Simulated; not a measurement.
# Nudged elastic band run: BrCl2H3O2Sn

The input (input.yaml):

```yaml
crystal:
  periodic: [false, false, false]
  atoms:
    - { symbol: Sn, position_ang: [0.179118, -0.23133, -0.136081] }
    - { symbol: Cl, position_ang: [0.146724, -0.400518, 2.213458] }
    - { symbol: O, position_ang: [1.992444, 0.164253, -0.745403] }
    - { symbol: H, position_ang: [2.514829, -0.640247, -0.862055] }
    - { symbol: O, position_ang: [-0.940254, 1.253356, -0.714264] }
    - { symbol: H, position_ang: [-1.813807, 1.204545, -0.292227] }
    - { symbol: Cl, position_ang: [-0.501227, -2.303547, -0.951059] }
    - { symbol: Br, position_ang: [-3.458632, 0.249173, 1.464148] }
    - { symbol: H, position_ang: [-2.259095, -0.010686, 2.207284] }
basis:
  gaussian: { orbitals: def2-SVP }
hamiltonian:
  xc: pbe0
  dispersion: d4
neb:
  order_check: false
  images: 5
  f_tol: 0.05
  max_iterations: 60
  final_atoms:
    - { symbol: Sn, position_ang: [-0.69917935, 0.11648385, -0.43954704] }
    - { symbol: Cl, position_ang: [0.69654767, -1.42513542, 2.78889882] }
    - { symbol: O, position_ang: [1.15947271, 0.39198333, 0.07251533] }
    - { symbol: H, position_ang: [1.35902759, -0.10051067, 0.88566492] }
    - { symbol: O, position_ang: [-1.04778912, 1.4090164, -1.86389978] }
    - { symbol: H, position_ang: [-1.8156933, 1.16521211, -2.39743483] }
    - { symbol: Cl, position_ang: [-1.15567731, -2.03939516, -1.19908964] }
    - { symbol: Br, position_ang: [-2.22021419, 0.52798793, 1.49883172] }
    - { symbol: H, position_ang: [-0.41639471, -0.76064337, 2.8378615] }
  initial_path:
    images:
      - { positions_ang: [[0.179118, -0.23133, -0.136081], [0.146724, -0.400518, 2.213458], [1.992444, 0.164253, -0.745403], [2.514829, -0.640247, -0.862055], [-0.940254, 1.253356, -0.714264], [-1.813807, 1.204545, -0.292227], [-0.501227, -2.303547, -0.951059], [-3.458632, 0.249173, 1.464148], [-2.259095, -0.010686, 2.207284]] }
      - { positions_ang: [[0.11962534, -0.15117859, -0.08924955], [0.09139947, -0.2755938, 2.39701247], [1.94610678, 0.12342493, -0.7084653], [2.40428331, -0.72833928, -0.82829742], [-0.93983947, 1.37034291, -0.6878334], [-1.83988146, 1.25760389, -0.48391942], [-0.70162022, -2.18969551, -0.91104832], [-3.20495872, -0.00969425, 1.27262653], [-2.01501503, -0.1118713, 2.22297542]] }
      - { positions_ang: [[0.06013267, -0.07102717, -0.0424181], [0.03607494, -0.15066961, 2.58056693], [1.89976955, 0.08259687, -0.6715276], [2.29373763, -0.81643155, -0.79453985], [-0.93942494, 1.48732982, -0.6614028], [-1.86595592, 1.31066277, -0.67561184], [-0.90201344, -2.07584403, -0.87103763], [-2.95128543, -0.2685615, 1.08110506], [-1.77093507, -0.2130566, 2.23866684]] }
      - { positions_ang: [[0.00064001, 0.00912424, 0.00441335], [-0.01924958, -0.02574541, 2.7641214], [1.85343233, 0.0417688, -0.6345899], [2.18319194, -0.90452383, -0.76078227], [-0.9390104, 1.60431674, -0.63497221], [-1.89203038, 1.36372166, -0.86730426], [-1.10240666, -1.96199254, -0.83102695], [-2.69761215, -0.52742876, 0.88958359], [-1.5268551, -0.31424189, 2.25435826]] }
      - { positions_ang: [[-0.23263311, 0.04491078, -0.14357345], [0.2193495, -0.49220875, 2.77238054], [1.62211246, 0.15850698, -0.39888816], [1.90847049, -0.63651944, -0.21196654], [-0.97526998, 1.53921662, -1.04461473], [-1.86658468, 1.29755181, -1.37734779], [-1.12016354, -1.98779341, -0.95371451], [-2.5384795, -0.1756232, 1.0926663], [-1.15670164, -0.46304239, 2.44885934]] }
      - { positions_ang: [[-0.46590623, 0.08069731, -0.29156024], [0.45794858, -0.95867209, 2.78063968], [1.39079258, 0.27524516, -0.16318642], [1.63374904, -0.36851506, 0.33684919], [-1.01152955, 1.47411651, -1.45425725], [-1.84113899, 1.23138196, -1.88739131], [-1.13792043, -2.01359428, -1.07640208], [-2.37934684, 0.17618237, 1.29574901], [-0.78654817, -0.61184288, 2.64336042]] }
      - { positions_ang: [[-0.69917935, 0.11648385, -0.43954704], [0.69654767, -1.42513542, 2.78889882], [1.15947271, 0.39198333, 0.07251533], [1.35902759, -0.10051067, 0.88566492], [-1.04778912, 1.4090164, -1.86389978], [-1.8156933, 1.16521211, -2.39743483], [-1.15567731, -2.03939516, -1.19908964], [-2.22021419, 0.52798793, 1.49883172], [-0.41639471, -0.76064337, 2.8378615]] }
```

Run as:

```bash
$ dft run input.yaml --threads 4 --pin off --max-ram 5120MiB --backend cpu --events-out ev --progress --plain --runs-dir out
```

Output, in part (warnings, iteration lines, the closing report on the highest movable image, with atoms numbered from 0):

```
NEB end point (image 0): max|allowed force component| = 1.804e-2 eV/Å (the criterion of neb.relax_end_points is 1.000e-2)
NEB end point (image 6): max|allowed force component| = 2.336e-2 eV/Å (the criterion of neb.relax_end_points is 1.000e-2)
NEB iter   1: max|band force component| = 6.973e0 eV/Å  barrier→ = 2.2750 eV  barrier← = 2.4149 eV  Δτ_max = 0.2000 Å  (206 SCF iters)
NEB iter   2: max|band force component| = 1.545e0 eV/Å  barrier→ = 1.3333 eV  barrier← = 1.4732 eV  Δτ_max = 0.2000 Å  (162 SCF iters)
NEB iter   3: max|band force component| = 1.044e0 eV/Å  barrier→ = 0.9816 eV  barrier← = 1.1215 eV  Δτ_max = 0.2000 Å  (170 SCF iters)
NEB iter   4: max|band force component| = 1.322e0 eV/Å  barrier→ = 0.7489 eV  barrier← = 0.8888 eV  Δτ_max = 0.1009 Å  (156 SCF iters)
NEB iter   5: max|band force component| = 5.954e-1 eV/Å  barrier→ = 0.5660 eV  barrier← = 0.7059 eV  Δτ_max = 0.2000 Å  (155 SCF iters)
NEB iter   6: max|band force component| = 2.530e0 eV/Å  barrier→ = 0.5202 eV  barrier← = 0.6602 eV  Δτ_max = 0.1009 Å  (158 SCF iters)
NEB iter   7: max|band force component| = 4.715e-1 eV/Å  barrier→ = 0.4456 eV  barrier← = 0.5855 eV  CI = image 2  Δτ_max = 0.1981 Å  (160 SCF iters)
NEB iter   8: max|band force component| = 3.897e-1 eV/Å  barrier→ = 0.4684 eV  barrier← = 0.6083 eV  CI = image 2  Δτ_max = 0.2000 Å  (156 SCF iters)
NEB iter   9: max|band force component| = 7.597e-1 eV/Å  barrier→ = 0.5287 eV  barrier← = 0.6686 eV  CI = image 2  Δτ_max = 0.0999 Å  (159 SCF iters)
NEB iter  10: max|band force component| = 7.114e-1 eV/Å  barrier→ = 0.5706 eV  barrier← = 0.7105 eV  CI = image 2  Δτ_max = 0.1961 Å  (159 SCF iters)
NEB iter  11: max|band force component| = 7.816e-1 eV/Å  barrier→ = 0.6485 eV  barrier← = 0.7884 eV  CI = image 2  Δτ_max = 0.1099 Å  (159 SCF iters)
NEB iter  12: max|band force component| = 1.768e-1 eV/Å  barrier→ = 0.6413 eV  barrier← = 0.7812 eV  CI = image 2  Δτ_max = 0.0695 Å  (164 SCF iters)
NEB iter  13: max|band force component| = 1.275e-1 eV/Å  barrier→ = 0.6351 eV  barrier← = 0.7750 eV  CI = image 2  Δτ_max = 0.0294 Å  (164 SCF iters)
NEB iter  14: max|band force component| = 6.118e-2 eV/Å  barrier→ = 0.6327 eV  barrier← = 0.7726 eV  CI = image 2  Δτ_max = 0.0369 Å  (160 SCF iters)
NEB iter  15: max|band force component| = 4.726e-2 eV/Å  barrier→ = 0.6318 eV  barrier← = 0.7717 eV  CI = image 2  Δτ_max = 0.0273 Å  (279 SCF iters)
NEB iter  16: max|band force component| = 4.726e-2 eV/Å  barrier→ = 0.6307 eV  barrier← = 0.7707 eV  CI = image 2  Δτ_max = 0.0519 Å  (33 SCF iters)
NEB iter  17: max|band force component| = 1.007e-1 eV/Å  barrier→ = 0.6294 eV  barrier← = 0.7693 eV  CI = image 2  Δτ_max = 0.0597 Å  (33 SCF iters)
NEB iter  18: max|band force component| = 5.476e-2 eV/Å  barrier→ = 0.6288 eV  barrier← = 0.7687 eV  CI = image 2  Δτ_max = 0.0845 Å  (163 SCF iters)
NEB iter  19: max|band force component| = 5.134e-2 eV/Å  barrier→ = 0.6279 eV  barrier← = 0.7678 eV  CI = image 2  Δτ_max = 0.1849 Å  (162 SCF iters)
NEB iter  20: max|band force component| = 2.116e-1 eV/Å  barrier→ = 0.6275 eV  barrier← = 0.7674 eV  CI = image 2  Δτ_max = 0.0744 Å  (162 SCF iters)
NEB iter  21: max|band force component| = 2.704e-1 eV/Å  barrier→ = 0.6272 eV  barrier← = 0.7671 eV  CI = image 2  Δτ_max = 0.0374 Å  (164 SCF iters)
NEB iter  22: max|band force component| = 2.754e-1 eV/Å  barrier→ = 0.6270 eV  barrier← = 0.7669 eV  CI = image 2  Δτ_max = 0.0374 Å  (167 SCF iters)
NEB iter  23: max|band force component| = 2.888e-1 eV/Å  barrier→ = 0.6269 eV  barrier← = 0.7668 eV  CI = image 2  Δτ_max = 0.0187 Å  (168 SCF iters)
NEB iter  24: max|band force component| = 2.723e-1 eV/Å  barrier→ = 0.6268 eV  barrier← = 0.7667 eV  CI = image 2  Δτ_max = 0.0186 Å  (161 SCF iters)
NEB iter  25: max|band force component| = 2.147e-1 eV/Å  barrier→ = 0.6268 eV  barrier← = 0.7667 eV  CI = image 2  Δτ_max = 0.0187 Å  (153 SCF iters)
NEB iter  26: max|band force component| = 1.025e-1 eV/Å  barrier→ = 0.6268 eV  barrier← = 0.7667 eV  CI = image 2  Δτ_max = 0.0374 Å  (145 SCF iters)
NEB iter  27: max|band force component| = 5.499e-2 eV/Å  barrier→ = 0.6267 eV  barrier← = 0.7667 eV  CI = image 2  Δτ_max = 0.0374 Å  (168 SCF iters)
NEB iter  28: max|band force component| = 8.018e-2 eV/Å  barrier→ = 0.6267 eV  barrier← = 0.7666 eV  CI = image 2  Δτ_max = 0.0187 Å  (168 SCF iters)
NEB iter  29: max|band force component| = 4.363e-2 eV/Å  barrier→ = 0.6267 eV  barrier← = 0.7666 eV  CI = image 2  Δτ_max = 0.0000 Å  (318 SCF iters)
Total energy: -105028.70074050 eV, -3859.7335612030 hartree
Atom 0 at    -0.281373    -0.163570    -0.100041 Å, force    -0.006239     0.008641     0.004099 eV/Å
Atom 1 at     0.038247    -0.098279     2.464697 Å, force    -0.000605    -0.000910     0.001608 eV/Å
Atom 2 at     1.661626     0.010920    -0.320491 Å, force    -0.003619    -0.007364    -0.003830 eV/Å
Atom 3 at     2.027541    -0.815303    -0.663124 Å, force     0.003551     0.000888    -0.000510 eV/Å
Atom 4 at    -0.891994     1.536380    -0.845924 Å, force     0.002864    -0.001733    -0.003488 eV/Å
Atom 5 at    -1.828712     1.660511    -0.637656 Å, force     0.001456    -0.000496     0.000161 eV/Å
Atom 6 at    -0.630337    -2.256833    -1.088267 Å, force     0.006172     0.002000    -0.002320 eV/Å
Atom 7 at    -2.797004    -0.369819     1.124380 Å, force    -0.005954    -0.002172     0.002291 eV/Å
Atom 8 at    -1.437893    -0.219009     2.250228 Å, force     0.002375     0.001146     0.001990 eV/Å
Dipole moment:    -0.104487    -0.139669     0.184979 e Å
```

The run converged. The band force fell under the threshold earlier too, but the program's further tests of the path sent the band on. A vibrational analysis at the climbing image gives one clearly imaginary mode, 270i cm⁻¹: a first-order saddle point. The orbitals stay closed-shell, which can raise the energy where a bond breaks towards radicals; this wasn't checked here.

Final band (atoms are numbered from 1 in the order of the input):

```tsv
image	path coordinate (Å)	energy (kJ/mol)	Sn1–Cl2 (Å)	Br8–H9 (Å)	Sn1–Br8 (Å)
0	0.00	0.0	2.36	1.43	4.00
1	0.98	9.8	2.37	1.45	3.46
2	1.96	60.5	2.59	1.77	2.81
3	3.31	24.7	3.29	2.49	2.52
4	4.67	5.3	4.01	2.52	2.50
5	6.03	-10.3	4.04	2.57	2.50
6	7.39	-13.5	3.84	2.59	2.50
```

Time of the run: 8.5 min on 4 threads of Arm Neoverse V1 (shared host), peak memory 0.48 GiB.
